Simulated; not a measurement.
Geometry optimisation, RKS r2SCAN-D4/STO-3G.

Input:

```yaml
crystal:
  periodic: [false, false, false]
  atoms:
    - { symbol: B, position_ang: [-0.6864, -3.4192, 0.4964] }
    - { symbol: Al, position_ang: [-0.3696, -1.3681, 0.191] }
    - { symbol: C, position_ang: [1.0338, 0.0058, 0.0079] }
    - { symbol: C, position_ang: [0.5032, 1.3824, -0.2032] }
    - { symbol: C, position_ang: [0.9093, 2.5938, -0.3901] }
    - { symbol: Si, position_ang: [-1.2908, 0.6678, -0.1357] }
    - { symbol: H, position_ang: [-1.8199, -3.769, 0.5205] }
    - { symbol: H, position_ang: [0.2045, -4.1089, 0.6134] }
    - { symbol: H, position_ang: [1.6786, 0.0374, 0.9928] }
    - { symbol: H, position_ang: [1.7216, -0.2474, -0.8166] }
    - { symbol: H, position_ang: [0.218, 3.435, -0.4936] }
    - { symbol: H, position_ang: [1.9974, 2.7812, -0.3548] }
    - { symbol: H, position_ang: [-2.0375, 0.814, -1.437] }
    - { symbol: H, position_ang: [-2.0752, 1.166, 1.0378] }
basis:
  gaussian: { orbitals: STO-3G }
hamiltonian:
  xc: r2scan
  dispersion: d4
relax:
  f_tol: 0.02
  max_steps: 40
scf:
  lower_state_search: "off"
output:
  orbitals: {}
```

Run as:

```bash
$ dft run input.yaml --threads 1 --pin off --max-ram 2048MiB --backend cpu --events-out ev --progress --plain --runs-dir out
```

Problem. Where does it end, and by what steps?

Solution. The run converged. Limits of this set-up: minimal basis. After 31 steps the energy has fallen by 2.069 eV; H8 moved furthest, 1.62 Å.

| step | energy less start (eV) | largest force component (eV/Å) | accepted |
| --- | --- | --- | --- |
| 0 | 0.0000 | 5.948 | yes |
| 2 | -1.6706 | 1.033 | yes |
| 4 | -1.7253 | 0.231 | yes |
| 6 | -1.7724 | 0.735 | yes |
| 8 | -1.9077 | 0.790 | yes |
| 10 | -1.9896 | 0.511 | yes |
| 12 | -2.0274 | 0.166 | no |
| 14 | -2.0287 | 0.109 | yes |
| 16 | -2.0329 | 0.031 | yes |
| 18 | -2.0370 | 0.213 | yes |
| 20 | -2.0347 | 0.579 | no |
| 22 | -2.0485 | 0.186 | yes |
| 24 | -2.0565 | 0.251 | yes |
| 26 | -2.0655 | 0.141 | yes |
| 28 | -2.0681 | 0.042 | yes |
| 30 | -2.0686 | 0.031 | yes |
| 31 | -2.0688 | 0.017 | yes |

```xyz
14
Properties=species:S:1:pos:R:3
B -0.504 -3.217 0.134
Al -0.382 -1.223 0.277
C 1.051 0.046 0.606
C 0.321 1.238 -0.076
C 0.938 2.195 -0.782
Si -1.513 0.744 -0.017
H -0.763 -3.901 1.055
H -0.348 -3.794 -0.878
H 1.108 0.235 1.694
H 2.083 -0.096 0.253
H 0.387 2.973 -1.325
H 2.031 2.254 -0.863
H -2.256 1.177 -1.186
H -2.165 1.339 1.138
```

Whether the end is a true minimum wasn't checked by a vibrational analysis.

Time of the run: 120 s on 1 thread of Arm Neoverse V2, on a shared host, peak memory 0.15 GiB.
